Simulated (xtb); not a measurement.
Intended: C$_{6}$H$_{5}$, doublet, at a GFN2-xTB geometry, atoms displaced at random by about 0.06 Å a coordinate, GFN2-xTB run with xtb 6.7.1.

Here is a job for xtb.
```
$ xtb mol.xyz --gfn 2 --chrg 0 --uhf 1 --opt --cycles 2 --json

# file mol.xyz
11

C      0.03335556     1.47354650     0.05427943
C      1.26152021     0.79970526     0.26019147
C      1.18176623    -0.66880463    -0.06862241
C     -0.12141630    -1.29508962    -0.03752564
C     -1.23571214    -0.55496068     0.06473872
C     -1.15800513     0.83103492     0.05502299
H      2.21049852     1.29736762     0.06658073
H      2.13891370    -1.07346215     0.05550608
H      0.09127435    -2.40056084    -0.01376141
H     -2.24376607    -1.15908208    -0.08293402
H     -2.16194513     1.34582948    -0.01966125
```

What the program printed (banner, timings and long lists left out):

```
molecular quadrupole (traceless):
                xx          xy          yy          xz          yz          zz
 q only:        1.713       0.025      -0.335       0.070       0.015      -1.378
  q+dip:        5.047      -0.096      -0.226       0.199       0.118      -4.822
   full:        3.234      -0.056      -0.940       0.096       0.020      -2.294

           -------------------------------------------------
          |                Geometry Summary                 |
           -------------------------------------------------

      molecular mass/u    :       77.1041192
   center of mass at/Å    :       -0.0052249       0.0573758       0.0451420
  moments of inertia/u·Å² :        0.7868856E+02   0.8744178E+02   0.1660863E+03
rotational constants/cm⁻¹ :        0.2142323E+00   0.1927869E+00   0.1014993E+00

 * 11 selected distances

     #   Z          #   Z                                           value/Å
     1   6 C        2   6 C                                       1.3501783
     2   6 C        3   6 C                                       1.3663202
     3   6 C        4   6 C                                       1.3736171
     4   6 C        5   6 C                                       1.3882345
     1   6 C        6   6 C                                       1.3633790
     5   6 C        6   6 C                                       1.3958661 (max)
     2   6 C        7   1 H                                       1.0801266
     3   6 C        8   1 H                                       1.0922819
     4   6 C        9   1 H                                       1.0805766
     5   6 C       10   1 H                                       1.0574204 (min)
     6   6 C       11   1 H                                       1.0744915

 * 2 distinct bonds (by element types)

   Z      Z             #   av. dist./Å        max./Å        min./Å
   1 H    6 C           5     1.0769794     1.0922819     1.0574204
   6 C    6 C           6     1.3729325     1.3958661     1.3501783

optimized geometry written to: xtbopt.xyz

           -------------------------------------------------
          | TOTAL ENERGY              -15.269031725990 Eh   |
          | GRADIENT NORM               0.048069531373 Eh/α |
          | HOMO-LUMO GAP               2.576172524385 eV   |
           -------------------------------------------------

normal termination of xtb
```

**Question.** Why isn't this the intended calculation, and what should change?

**Answer.** --cycles 2 stops the optimiser early. The run doesn't converge: `*** FAILED TO CONVERGE GEOMETRY OPTIMIZATION IN 2 ITERATIONS ***`. Mend: leave the default.
```diff
-$ xtb mol.xyz --gfn 2 --chrg 0 --uhf 1 --opt --cycles 2 --json
+$ xtb mol.xyz --gfn 2 --chrg 0 --uhf 1 --opt --json
```
The mended run converges to -15.27119 Eh.
